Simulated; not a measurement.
Reactions of `O[SiH](F)[TeH]`.

Computed with an electronic-structure code on PBE0-D4/def2-TZVP structures; ΔE is electronic, products minus reactants. CBS: MP2 limit from def2 TZ/QZ plus the TZ coupled-cluster correction, frozen cores. This one scheme is used for every species. Functionals use def2-TZVPP. B3LYP here is the variant with VWN-RPA as its local correlation; programs differ in this. def2 core potentials past Kr. For Ga, Se, Te outer-core shells are correlated without core-valence functions, which leaves a few kJ/mol of doubt a bond. Scalar relativity is left out up to krypton. Each species was taken in one conformer, which may not be the lowest.

```
                                                                                 reaction  B2PLYP (kcal/mol)  MP2/CBS(def2) (kcal/mol)  B3LYP-D4 (kcal/mol)  CCSD(T)/CBS(def2) (kcal/mol)
                          `O[SiH](F)[TeH]` + `CBOC=[Se]` → `[Se]=C[TeH]` + `CBO[SiH](O)F`              -24.6                     -25.6                -22.7                         -24.4
                                 `O[SiH](F)[TeH]` + `C1=NC1` → `[TeH]C1=NC1` + `O[SiH2]F`               15.0                      15.9                 15.3                          16.3
                    `O[SiH](F)[TeH]` + `[F][GaH][F]` → `O[SiH2][TeH]` + `[F][Ga]([F])[F]`               22.1                      23.0                 23.5                          23.2
`O[SiH](F)[TeH]` + `C[SiH2][Al]([CH3])[Cl]` → `[CH3][Al]([Cl])[SiH](O)F` + `C[SiH2][TeH]`                2.5                       2.5                  2.4                           2.7
                                 `O[SiH](F)[TeH]` + `N[SiH3]` → `O[SiH](F)N[SiH3]` + H₂Te               -6.9                      -4.9                 -6.8                          -6.6
                                       `O[SiH](F)[TeH]` + `CCl` → `ClC[TeH]` + `O[SiH2]F`               25.0                      25.1                 25.5                          24.8
                    `O[SiH](F)[TeH]` + `CC(=N)[SiH3]` → `N=C([SiH3])[TeH]` + `C[SiH](O)F`                9.1                       9.0                  8.8                           9.2
                                    `O[SiH](F)[TeH]` + SiH₄ → `O[SiH]([SiH3])[TeH]` + H–F               37.9                      35.0                 35.6                          34.5
                                     `O[SiH](F)[TeH]` + `BC=O` → `O=CB[TeH]` + `O[SiH2]F`               -6.2                      -5.9                 -5.7                          -6.5
                       `O[SiH](F)[TeH]` + `N[SiH](O)Cl` → `O[Si@H](F)N[Si@H](O)Cl` + H₂Te               -7.5                      -5.5                 -8.2                          -7.2
```

Largest T1 diagnostic: 0.021, for `BC=O`.

Wall times of runs on species here (2 to 13 atoms): PBE0-D4/def2-TZVPP single point (28 runs), 0.15 to 6.5 s each on 2 to 4 threads, plus one NVIDIA H100 GPU for one of the runs; B3LYP-D4/def2-TZVPP single point (28 runs), 0.25 to 8.5 s each on 2 to 4 threads, plus one NVIDIA H100 GPU for one of the runs; PBE0-D4/def2-TZVP relaxation (28 runs), 0.76 s to 5.3 min each on 2 to 4 threads, plus one NVIDIA H100 GPU for one of the runs; CCSD(T)/def2-TZVPP single point (28 runs), 0.25 s to 7.9 min each on 2 to 4 threads, plus one NVIDIA H100 GPU for one of the runs; PBE0-D4/def2-TZVP vibrational analysis (21 runs), 1.2 s to 3.3 min each on 2 to 4 threads. They ran on various AMD EPYC, Arm Neoverse and Intel Xeon processors (where recorded). Some hosts and some GPUs were shared, so the times are rough. The program was a development build.
